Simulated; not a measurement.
Reactions of C₃H₃NSi, SMILES `C#C[SiH2]C#N`.

Program: an electronic-structure code. Geometries: PBE0-D4/def2-TZVP. ΔE: electronic, gas phase. CCSD(T)/CBS is the MP2 limit (def2-TZVPP, def2-QZVPP) plus CCSD(T) − MP2 in def2-TZVPP, frozen cores. This one scheme is used for every species. DFT in def2-TZVPP. One conformer a species, not always the lowest.

```
                                                         reaction  ωB97X-V (kcal/mol)  r2SCAN-D4 (kcal/mol)  CCSD/CBS(def2) (kcal/mol)  CCSD(T)/CBS(def2) (kcal/mol)
                        `C#C[SiH2]C#N` + H₂ → `C#C[SiH3]` + `C#N`                 3.4                   4.7                        3.1                           4.1
                      `C#C[SiH2]C#N` + H₂S → `C#CS` + `N#C[SiH3]`                17.1                  16.6                       19.1                          18.8
`C#C[SiH2]C#N` + `OC(F)[SiH3]` → `N#CC(O)(F)[SiH3]` + `C#C[SiH3]`                14.3                  13.7                       16.3                          15.9
                    `C#C[SiH2]C#N` + `BO` → `BOC#N` + `C#C[SiH3]`                31.8                  31.4                       34.8                          34.9
          `C#C[SiH2]C#N` + `CC(N)=O` → `C#CNC(C)=O` + `N#C[SiH3]`                22.3                  22.4                       24.7                          24.6
        `C#C[SiH2]C#N` + `CCCCCCCC` → `C[SiH2]C#N` + `C#CCCCCCCC`                -0.5                  -0.6                        0.8                           0.9
```

Largest T1 diagnostic: 0.016, for `BOC#N`.

Wall-clock times of runs on species here (2 to 26 atoms): PBE0-D4/def2-TZVPP single point (16 runs), 0.05 to 7.5 s each on 2 to 6 threads, plus one NVIDIA H100 GPU for 2 of the runs; PBE0-D4/def2-TZVP vibrational analysis (13 runs), 0.15 s to 3.1 min each on 2 to 4 threads. They ran on various AMD EPYC, Arm Neoverse and Intel Xeon processors (where recorded). Some hosts and some GPUs were shared, so the times are rough. The program was a development build.
